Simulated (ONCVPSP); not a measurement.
**Ag ONCV: all-electron and pseudo phase curves**

- Element: silver
- Generator: ONCVPSP 4.0.1
- Type: optimised norm-conserving Vanderbilt (ONCV)
- Functional: PBE
- Relativity: scalar-relativistic
- Frozen core: [Ar] 3d10
- Valence charge: 19
- Reference configuration: 4s2 4p6 4d10 5s0.5 5p0.5
- Partial waves: 4s+5s: rc 1.55 bohr, ncon 4, nbas 8, qcut 8.5 1/bohr, 2 projectors; 4p+5p: rc 1.50 bohr, ncon 4, nbas 9, qcut 7.9 1/bohr, 2 projectors; 4d: rc 1.50 bohr, ncon 4, nbas 9, qcut 9.2 1/bohr, local
- Local potential: the d channel
- Core correction: Teter function, fcfact 2.25, rcfact 1.65

The phase is arctan(r·R′/R) of the radial function R(r), unwrapped; energies in Ha, scanned from -5 to 5 Ha. A pole is an energy at which the radial function vanishes at the test radius. The pseudo phase is shifted by a multiple of π to meet the all-electron one at the reference energy, and phase errors are pseudo minus all-electron; the curves can meet again beyond the range given. Levels narrower than the energy grid can be missing from the lists of poles.

Q: For each channel, where are the poles, and over which energies does the pseudopotential scatter like the atom?

A:

```csv
channel,radius (bohr),reference energy (Ha),"poles, all-electron","poles, pseudo",unbroken range about the reference energy with phases within 0.05 rad,phase error 1 Ha above the reference energy (rad)
s,1.57,-0.19,-3.16,-3.16,the whole range,+0.001
p,1.53,-0.05,-1.49,-1.49,the whole range,+0.000
d,1.53,-0.31,1.01,1.02,below 3.9,+0.001
```

Phases in the p channel:

| E (Ha) | all-electron | pseudo |
| --- | --- | --- |
| -4.96 | 1.206 | 1.207 |
| -4.72 | 1.180 | 1.180 |
| -4.48 | 1.147 | 1.147 |
| -4.24 | 1.103 | 1.104 |
| -4.00 | 1.045 | 1.046 |
| -3.76 | 0.961 | 0.962 |
| -3.52 | 0.831 | 0.832 |
| -3.28 | 0.610 | 0.611 |
| -3.04 | 0.208 | 0.209 |
| -2.80 | -0.391 | -0.391 |
| -2.56 | -0.902 | -0.901 |
| -2.32 | -1.196 | -1.196 |
| -2.08 | -1.363 | -1.363 |
| -1.84 | -1.469 | -1.469 |
| -1.60 | -1.543 | -1.543 |
| -1.36 | -1.599 | -1.599 |
| -1.12 | -1.645 | -1.645 |
| -0.88 | -1.684 | -1.684 |
| -0.64 | -1.720 | -1.720 |
| -0.40 | -1.755 | -1.755 |
| -0.16 | -1.789 | -1.789 |
| 0.08 | -1.825 | -1.825 |
| 0.32 | -1.863 | -1.863 |
| 0.56 | -1.906 | -1.906 |
| 0.80 | -1.955 | -1.955 |
| 1.04 | -2.014 | -2.013 |
| 1.28 | -2.086 | -2.085 |
| 1.52 | -2.177 | -2.176 |
| 1.76 | -2.297 | -2.295 |
| 2.00 | -2.458 | -2.454 |
| 2.24 | -2.674 | -2.667 |
| 2.48 | -2.951 | -2.939 |
| 2.72 | -3.264 | -3.248 |
| 2.96 | -3.562 | -3.544 |
| 3.20 | -3.804 | -3.787 |
| 3.44 | -3.986 | -3.971 |
| 3.68 | -4.120 | -4.107 |
| 3.92 | -4.221 | -4.209 |
| 4.16 | -4.297 | -4.287 |
| 4.40 | -4.357 | -4.347 |
| 4.64 | -4.405 | -4.396 |
| 4.88 | -4.445 | -4.436 |

Timing: the ONCVPSP run behind this took 4.5 s on one thread (processor not recorded).
